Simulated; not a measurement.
ZrO, closed-shell singlet (the spin of the measured ground state), most abundant isotopes (89.9047 and 15.9949 u). Constants from fifth-degree fits in 1/R to seven points on the lowest solution found; no spin–orbit coupling, no relativity up to Kr; ω_e x_e and α_e move by some per cent with the fit.

Correlated levels freeze the inner cores; with def2 sets outer-core shells near the valence are correlated too. CBS: X⁻³ extrapolation of the correlation energy, Hartree–Fock from the larger set.

Codes used: unnamed code (Gaussian basis) for Hartree–Fock, density functionals and correlated methods. Values without a source in brackets are computed. In def2 rows elements past Kr take small-core potentials, without spin–orbit coupling.

```json
[
 {"level": "PBE/def2-TZVPP", "r_e (Å)": "1.7182", "ω_e (cm⁻¹)": "987.9", "ω_e x_e (cm⁻¹)": "3.27", "α_e (cm⁻¹)": "0.00190"},
 {"level": "CCSD(T)/CBS(def2-TZVPP, def2-QZVPP)", "r_e (Å)": "1.7132", "ω_e (cm⁻¹)": "982.4", "ω_e x_e (cm⁻¹)": "3.34", "α_e (cm⁻¹)": "0.00194"}
]
```

D_e from total energies of the atoms and the molecule: 8.04 eV at CCSD(T)/CBS(def2-TZVPP, def2-QZVPP).

Problem. Derive the rotational constants, the centrifugal constant, the fundamental, the zero-point energy and the force constant, and test the Morse rule for the well depth.

Solution. 
μ = 13.57907 u.
- PBE/def2-TZVPP: B_e = 16.8576/(μ r_e²) = 0.42053 cm⁻¹; B₀ = B_e − α_e/2 = 0.41958 cm⁻¹; D = 4B_e³/ω_e² = 3.05e-07 cm⁻¹; fundamental ω_e − 2ω_e x_e = 981 cm⁻¹; zero-point energy ω_e/2 − ω_e x_e/4 = 493 cm⁻¹; k = μ(2πcω_e)² = 781 N/m; the line J = 1 ← 0 at 2B₀ = 25.16 GHz
- CCSD(T)/CBS(def2-TZVPP, def2-QZVPP): B_e = 16.8576/(μ r_e²) = 0.42297 cm⁻¹; B₀ = B_e − α_e/2 = 0.42201 cm⁻¹; D = 4B_e³/ω_e² = 3.14e-07 cm⁻¹; fundamental ω_e − 2ω_e x_e = 976 cm⁻¹; zero-point energy ω_e/2 − ω_e x_e/4 = 490 cm⁻¹; k = μ(2πcω_e)² = 772 N/m; the line J = 1 ← 0 at 2B₀ = 25.30 GHz; a Morse well would hold ω_e²/(4ω_e x_e) = 8.94 eV against the computed D_e of 8.04 eV

Doubts at one or more of the structures used: a restricted determinant that unrestricted orbitals would lower (CCSD(T)/CBS(def2-TZVPP, def2-QZVPP)).

Measured for the ground state: ω_e 969.76 cm⁻¹ [Huber and Herzberg (1979), NIST Chemistry WebBook].

The program is a quantum-chemistry and plane-wave code.
